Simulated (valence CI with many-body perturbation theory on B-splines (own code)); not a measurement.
# Which ion has this spectrum?

A relativistic CI+MBPT calculation for an atom or ion with 6 electrons gives these levels (Ry):

```
J  Parity       E     g
0    even    0.00      
1    even  382.22  1.44
2    even  383.33  1.10
2     odd  417.81  1.44
1     odd  427.37  1.10
2    even  770.09  1.27
0    even  777.09      
2     odd  797.64  1.52
3     odd  800.96  1.26
0     odd  809.11      
1     odd  811.46  1.28
2     odd  811.68  1.01
1     odd  812.23  1.24
2    even  849.31  1.27
```

The energies are calculated, and their last digits are not significant.

(1) Which is it?
A. Es93+
B. Fm94+
C. Bk91+
D. Cm90+

Answers

(1) C. Bk91+, ground level (2s^2 2p1/2^2) J=0.

Run time: the calculation behind this took 98 s (wall time) on one thread of Arm Neoverse V1. The host was shared with other jobs, which can slow a run.
